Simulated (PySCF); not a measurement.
Isomers of C4H11NSi, mass 101.066 u with the commonest isotopes. The calculation used PySCF 2.14.0, PBE0-D3(BJ)/def2-SVP geometry optimisation, gas phase. One conformer each, none proved a minimum here; rigid rotors.

Question: Order these by radius of gyration √(Σ m r²/M), smallest first.
A. `[CH3:1]/[CH:2]=[C:3](\[CH3:4])[SiH2:5][NH2:6]` with C2–C3–Si5–N6 -128°, C3–Si5–N6–H 62° and -155°
B. `[CH2:1]=[CH:2][CH2:3][N:4]([CH3:5])[SiH3:6]` with C1–C2–C3–N4 12°, C2–C3–N4–C5 79°
C. `[CH3:1][C@H:2]1[CH2:3][NH:4][SiH2:5][CH2:6]1` with C1–C2–C3–N4 167°, C2–C3–N4–Si5 -27°, C3–N4–Si5–C6 5°, N4–Si5–C6–C2 19°
D. `[SiH3:1][NH:2][CH2:3][CH:4]1[CH2:5][CH2:6]1` with Si1–N2–C3–C4 144°, N2–C3–C4–C5 -150°
E. `[CH3:1][N:2]([SiH3:3])[CH:4]1[CH2:5][CH2:6]1` with C1–N2–C4–C5 -74°

Answer: C (1.757 Å), E (1.827 Å), B (1.890 Å), A (2.017 Å), D (2.142 Å).

Question: Order these by rotational constant C, smallest first.
A. `[CH3:1]/[CH:2]=[C:3](\[CH3:4])[SiH2:5][NH2:6]` with C2–C3–Si5–N6 -128°, C3–Si5–N6–H 62° and -155°
B. `[CH3:1][C@H:2]1[CH2:3][NH:4][SiH2:5][CH2:6]1` with C1–C2–C3–N4 167°, C2–C3–N4–Si5 -27°, C3–N4–Si5–C6 5°, N4–Si5–C6–C2 19°
C. `[SiH3:1][NH:2][CH2:3][CH:4]1[CH2:5][CH2:6]1` with Si1–N2–C3–C4 144°, N2–C3–C4–C5 -150°
D. `[CH3:1][N:2]([SiH3:3])[CH:4]1[CH2:5][CH2:6]1` with C1–N2–C4–C5 -74°

Answer: C (1146 MHz), A (1300 MHz), D (1564 MHz), B (1683 MHz).

Question: Order these by dipole moment, smallest first.
A. `[CH3:1]/[CH:2]=[C:3](\[CH3:4])[SiH2:5][NH2:6]` with C2–C3–Si5–N6 -128°, C3–Si5–N6–H 62° and -155°
B. `[CH3:1][N:2]([SiH3:3])[CH:4]1[CH2:5][CH2:6]1` with C1–N2–C4–C5 -74°
C. `[SiH3:1][NH:2][CH2:3][CH:4]1[CH2:5][CH2:6]1` with Si1–N2–C3–C4 144°, N2–C3–C4–C5 -150°

Answer: B (0.89 D), A (1.04 D), C (1.27 D).

```tsv
SMILES	point group	Ia (u·Å²)	Ib (u·Å²)	Ic (u·Å²)	κ	μa (D)	μb (D)	μc (D)
C/C=C(\C)[SiH2]N	C1	94.69	338.66	388.62	-0.90	0.07	0.18	1.03
C[C@H]1CN[SiH2]C1	C1	94.42	229.51	300.26	-0.72	0.68	0.65	0.20
CN([SiH3])C1CC1	C1	113.56	238.07	323.05	-0.61	0.64	0.57	0.23
[SiH3]NCC1CC1	C1	60.24	426.31	440.81	-0.99	0.88	0.61	0.68
C=CCN(C)[SiH3]	C1	114.04	289.18	318.67	-0.89	0.47	0.52	0.52
```

Run times: 5 timed runs behind this (PBE0-D3(BJ)/def2-SVP geometry optimisation; inputs of 17 atoms) needed 37 s to 2.3 min of wall time each (median 41 s), on one thread (processor not recorded).
